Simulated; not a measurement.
A made-up structure of C2H5NSi, singlet:

C1  (-0.042, 1.119, -1.015)
C2  (0.200, 0.047, -0.028)
N3  (1.278, -0.417, 0.471)
Si4  (-0.154, -1.264, 1.132)
H5  (-0.343, 0.132, -0.934)
H6  (-0.675, 1.893, -0.575)
H7  (0.904, 1.558, -1.342)
H8  (-0.397, -2.656, 0.698)
H9  (-0.533, -0.996, 2.534)
(Å)

It is relaxed with PBE-D4/def2-SVP and then PBE0-D4/def2-TZVP. Atoms count as bonded within 1.22 times the sum of their covalent radii (H–H: 0.88 Å). The end point is not checked to be a true minimum.

Q: Does its bonding change? (A judgement: the text doesn't fix the answer.)

A: The calculation gives: Yes. Formed: none; broken: C2–H5.

Where it ends: The first stage lowers the energy by 4.14 eV in 9 steps. It ends as C₂H₅NSi (CC1=N[SiH2]1):
| atom | x (Å) | y (Å) | z (Å) |
| --- | --- | --- | --- |
| C1 | -0.0223 | 1.0304 | -0.9353 |
| C2 | 0.2258 | -0.0163 | 0.0772 |
| N3 | 1.3071 | -0.4561 | 0.5921 |
| Si4 | -0.1193 | -1.3051 | 1.2638 |
| H5 | -0.5489 | 0.6009 | -1.7909 |
| H6 | -0.6706 | 1.8043 | -0.5173 |
| H7 | 0.9189 | 1.4754 | -1.2659 |
| H8 | -0.3443 | -2.7085 | 0.8602 |
| H9 | -0.5091 | -1.0091 | 2.6578 |

For scale, one of the runs: PBE0-D4/def2-TZVP relaxation, 160 basis functions, launched by `dft run in.yaml --threads 2 --pin off --events-out ev --progress --plain --max-ram 4352MiB`. Hardware: 2 CPU threads of an Arm Neoverse V2, shared host. Wall time about 19 s.
